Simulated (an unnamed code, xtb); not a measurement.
**Two structures of CH2GaInO**

We compare I, a singlet given by its coordinates, with II, a singlet given by its coordinates. Both are isolated molecules in the gas phase, relaxed with r2SCAN-D4/def2-SVP.

I (Å):

```xyz
6

C     0.4664    0.0304   -0.3672
Ga   -1.3741    1.0817    0.8974
In    0.2668   -2.1690   -1.1299
O    -0.8459   -0.5081    0.0334
H     0.4147    0.8484   -1.1069
H     1.1503    0.2328    0.4755
```

Close contacts (Å): C1–Ga2 2.47, C1–In3 2.34, C1–O4 1.47, Ga2–O4 1.88, In3–O4 2.31, C1–H5 1.10, C1–H6 1.10.

II (Å):

```yaml
atoms:
  - { symbol: C, position_ang: [-1.2816, 0.5256, -0.9222] }
  - { symbol: Ga, position_ang: [-1.9088, 0.0193, 1.0423] }
  - { symbol: In, position_ang: [-2.1039, 2.8361, -1.9805] }
  - { symbol: O, position_ang: [-2.1472, 1.5193, -0.2789] }
  - { symbol: H, position_ang: [-1.7347, -0.0063, -1.7772] }
  - { symbol: H, position_ang: [-0.2369, 0.8465, -1.0792] }
```

Close contacts (Å): C1–Ga2 2.12, C1–In3 2.67, C1–O4 1.47, Ga2–O4 2.01, In3–O4 2.15, C1–H5 1.10, C1–H6 1.10.

Energies in hartree; the thermal terms are from r2SCAN-D4/def2-SVP harmonic frequencies (ideal gas, rigid rotor, one conformer each, 298.15 K, 1 atm) and include the zero-point energy:

|  | I | II |
| --- | --- | --- |
| E, CCSD(T)/def2-SVP | −2226.643660 | −2226.641878 |
| E, MP2/def2-SVP | −2226.602685 | −2226.601234 |
| E, MP2/def2-TZVPP | −2227.292456 | −2227.291687 |
| zero-point energy | 0.027951 | 0.027982 |
| H(298 K) − E | 0.034690 | 0.034665 |
| G(298 K) − E | −0.004274 | −0.004118 |

Task: Correct the CCSD(T) difference for the basis set by the MP2 change, then work out ΔE, ΔE₀, ΔH and ΔG for I → II in kJ/mol (1 Eh = 2625.50 kJ/mol) and the equilibrium ratio [II]/[I].

Result: 1. Differences II − I: CCSD(T) +0.001782, MP2 in the small set +0.001451, MP2 in the large set +0.000769 Eh.
2. ΔE = +0.001782 + (+0.000769 − (+0.001451)) = +0.001100 Eh = +2.89 kJ/mol.
3. ΔE₀ = ΔE + ΔZPE = +0.001100 + (+0.000031) Eh = +2.97 kJ/mol.
4. ΔH = ΔE + (−0.000025) Eh = +2.82 kJ/mol.
5. ΔG = ΔE + (+0.000156) Eh = +3.30 kJ/mol, so ΔS = (ΔH − ΔG)/T = −1.6 J/(mol K).
6. kT = 0.9442 mEh, so K = [II]/[I] = exp(−ΔG/kT) = exp(−1.33) ≈ 0.26.

The two are too close for this level to say which is favoured. An error of 4 kJ/mol in ΔG would change K by a factor of 5. Mirror images and further conformers aren't counted.

Other levels gave ΔE = −0.2 (GFN2-xTB); −22.1 (HF/STO-3G, GFN2-xTB geometries); +1.4 (r2SCAN-D4/def2-SVP//GFN2-xTB); −0.2 (r2SCAN-D4/def2-SVP); +6.1 (HF/def2-SVP); +3.8 (MP2/def2-SVP); +4.7 (CCSD(T)/def2-SVP) kJ/mol. The correlated steps freeze 15 core orbitals; the filled d shell of Ga and In is correlated, in a basis made for valence electrons. Atoms past krypton carry core potentials in the def2 sets, without spin–orbit terms. Programs: unnamed code, xtb 6.7.1.

Wall time of the runs with 6 atoms in the input: unnamed code (12 runs), 6.9 s to 4.4 min each. They ran on one thread of AMD EPYC (Zen 3). The hosts were shared with other jobs. The unnamed code was a development build.
